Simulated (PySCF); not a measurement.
# Ions at one geometry of [La(NCS)2]+

PySCF 2.14.0, RKS PBE0, La def2-SVP with ECP46, N def2-SVP, C def2-SVP, S def2-SVP; non-relativistic Hamiltonian with scalar-relativistic core potentials where named; density fitting; no spin-orbit coupling; singlets restricted, open shells unrestricted. The geometry is relaxed for charge +1, singlet, vacuum:

```xyz
7

La    0.0000    0.0000   -1.3645
N     1.7817    0.0000   -0.0498
C     2.6783    0.0000    0.7762
S     3.8330    0.0000    1.8221
N    -1.7817    0.0000   -0.0498
C    -2.6783    0.0000    0.7762
S    -3.8330    0.0000    1.8221
```

Energies count from the relaxed state; an electron taken off or put on is at rest in vacuum. Charges and spins are Mulliken's.

```json
{"state": "charge +1, singlet, vacuum", "energy (eV)": "0.00", "spin squared": "0.00", "charge on La1 (e)": "1.45", "spin on La1 (e)": "0.00", "dipole about the centre of mass (D)": "8.15"}
{"state": "charge 0, doublet, vacuum", "energy (eV)": "-5.60", "spin squared": "0.75", "charge on La1 (e)": "0.76", "spin on La1 (e)": "1.03", "dipole about the centre of mass (D)": "5.85"}
```

Question: What does the state charge +2, doublet, vacuum give?

Answer: energy (eV) 12.37, spin squared 0.79, charge on La1 (e) 1.66, spin on La1 (e) -0.09, dipole about the centre of mass (D) 3.07.

With an electron taken off (doublet) the charges change, summed by element, by La +0.20 e, N +0.14 e, C +0.06 e, S +0.60 e. The vertical ionisation energy is 12.37 eV, against −ε(HOMO) = 10.76 eV of the relaxed state. The level lies 1.6 eV too high, as is usual for semilocal functionals and global hybrids, which keep a self-interaction error.

With an electron put on (doublet) the charges change, summed by element, by La -0.69 e, N +0.05 e, C -0.03 e, S -0.33 e. The vertical electron affinity is 5.60 eV, against −ε(LUMO) = 6.78 eV of the relaxed state.

Open shells may have lower solutions than those found.

Run times: 4 timed runs behind this (inputs of 7 atoms) took 7.8 s to 3.1 min of wall time each, on 2 threads of Intel Xeon. The hosts were shared, so the times are rough.
